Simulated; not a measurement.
A nudged elastic band was laid between two geometries of C2H10SSi2 (15 atoms, charge 0, multiplicity 1).

These are results of RKS revPBE-D4/STO-3G, not measurements.

```
movable images  : 7
climbing image  : yes
spring          : 5.0 eV/Å²
optimiser       : quadratic models (default)
start path      : through a guess of the saddle point
force threshold : 0.05 eV/Å
iteration limit : 60
end points      : relaxed
```

Initial state:

```xyz
15
Properties=species:S:1:pos:R:3
C -1.514 0.740 2.052
S 0.276 0.821 1.658
Si 0.128 0.242 -0.403
C -0.477 -1.546 -0.572
Si 2.142 0.504 -1.396
H -1.652 1.070 3.101
H -1.927 -0.288 1.967
H -2.124 1.406 1.404
H -0.874 1.084 -1.060
H -0.574 -1.828 -1.637
H 0.221 -2.259 -0.098
H -1.467 -1.683 -0.101
H 2.586 1.891 -1.333
H 3.157 -0.320 -0.752
H 2.079 0.117 -2.800
```

Final state:

```xyz
15
Properties=species:S:1:pos:R:3
C -1.633 0.786 1.888
S 0.090 0.739 1.207
Si -0.424 0.224 -1.091
C -0.362 -1.678 -0.674
Si 1.852 0.382 -1.545
H -1.662 1.367 2.831
H -1.933 -0.259 2.091
H -2.328 1.224 1.143
H 0.187 2.106 1.056
H -0.299 -2.254 -1.617
H 0.491 -2.007 -0.050
H -1.286 -2.021 -0.167
H 2.375 1.733 -1.334
H 2.752 -0.475 -0.769
H 2.159 0.084 -2.942
```

Problem. Which bonds break or form, and what moves?

Solution. Bonds broken: Si3–H9. Bonds formed: S2–H9.

Problem. Give the energies along the band, and the barrier.

Solution. The forces met the threshold. The highest image is number 5 of 0 to 8, 303.9 kJ/mol above the first end and 48.1 kJ/mol above the last; the last end lies 255.8 kJ/mol above the first. Neighbouring images differ by up to 1.8 eV, so the band resolves the path poorly. A vibrational analysis at the climbing image gives one clearly imaginary mode, 625i cm⁻¹: a first-order saddle point. The orbitals stay closed-shell, which can raise the energy where a bond breaks towards radicals; this wasn't checked here. Limits of this set-up: minimal basis.

```csv
image,path coordinate (Å),energy (kJ/mol),Si3–H9 (Å),S2–H9 (Å)
0,0.00,0.0,1.46,2.96
1,0.65,0.9,1.47,2.97
2,1.30,6.7,1.47,2.93
3,1.96,59.5,1.46,2.63
4,2.61,234.8,1.52,2.04
5,3.26,303.9,1.94,1.46
6,4.04,262.7,2.74,1.37
7,4.81,256.5,2.92,1.38
8,5.59,255.8,2.92,1.38
```

Problem. What is the geometry of the highest image?

Solution. 
```xyz
15
Properties=species:S:1:pos:R:3
C -1.436 0.570 1.968
S 0.181 1.126 1.283
Si -0.277 0.456 -1.066
C -0.543 -1.414 -0.653
Si 1.989 0.365 -1.481
H -1.792 1.266 2.754
H -1.318 -0.438 2.411
H -2.195 0.514 1.161
H -0.472 1.886 0.225
H -0.491 -1.999 -1.592
H 0.221 -1.834 0.029
H -1.535 -1.618 -0.208
H 2.642 1.657 -1.282
H 2.735 -0.583 -0.655
H 2.271 -0.005 -2.865
```

The run took 2.6 min on 1 thread of Intel(R) Xeon(R) 6975P-C (Granite Rapids) (shared host), peak memory 0.12 GiB.
